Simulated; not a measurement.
Species: neutral darmstadtium. Configuration: [Rn] 5f13 6d9 7s1 7p1 (a chosen configuration; the ground configuration is not known). Calculated with a radial shooting solver on a logarithmic mesh with Libxc functionals: scalar-relativistic Kohn-Sham, PBEsol, spin-polarised, spherical densities, point nucleus; open shells are filled with parallel spins first (spin-orbit coupling, left out, can overturn this in heavy ions). Some entries of the table are withheld. Estimate them.

orbital,occ.,eigenvalue (eV),<r^2> (bohr^2),<1/r> (bohr^-1)
1s up,1,-184186.5,0.0001480,182.7
1s down,1,-184186.5,0.0001480,182.7
2s up,1,-37175.75,0.002161,42.96
2s down,1,-37175.70,0.002161,42.96
2p up,3,-28089.89,0.002234,30.60
2p down,3,-28089.83,0.002234,30.60
3s up,1,-9910.031,0.01407,15.30
3s down,1,-9909.760,0.01407,15.30
3p up,3,-7484.951,0.01680,11.96
3p down,3,-7484.650,0.01680,11.96
3d up,5,-5996.840,0.01432,10.80
3d down,5,-5996.579,0.01432,10.80
4s up,1,-2803.421,0.06300,6.672
4s down,1,-2803.205,0.06300,6.672
4p up,3,-2020.276,0.07960,5.422
4p down,3,-2020.087,0.07959,5.422
4d up,5,-1453.888,0.08584,4.857
4d down,5,-1453.675,0.08583,4.857
4f up,7,-919.8873,0.07804,4.502
4f down,7,-919.5946,0.07802,4.502
5s up,1,-717.7556,0.2447,3.147
5s down,1,-717.0137,0.2446,3.148
5p up,3,-458.8140,0.3285,2.571
5p down,3,-457.9308,0.3284,2.572
5d up,5,-254.1186,0.4237,2.194
5d down,5,-253.1793,0.4237,2.194
6s up,1,-127.9151,1.031,1.421
6s down,1,-127.0498,1.031,1.421
5f up,7,-65.9925,0.6415,(1)
5f down,6,-65.0404,0.6415,(2)
6p up,3,-59.3916,1.641,1.086
6p down,3,-58.5144,1.636,1.088
7s up,1,-11.2111,6.992,0.5108
6d up,5,-10.1470,3.806,0.7185
7s down,0,-9.7507,7.049,0.5113
6d down,4,-8.9790,3.745,0.7249
7p up,1,-2.3818,20.13,0.3027

Answer. 
(1) 5f up <1/r> (bohr^-1): 1.750
(2) 5f down <1/r> (bohr^-1): 1.750

Cost: the run behind this needed 0.42 s on one thread (processor not recorded).
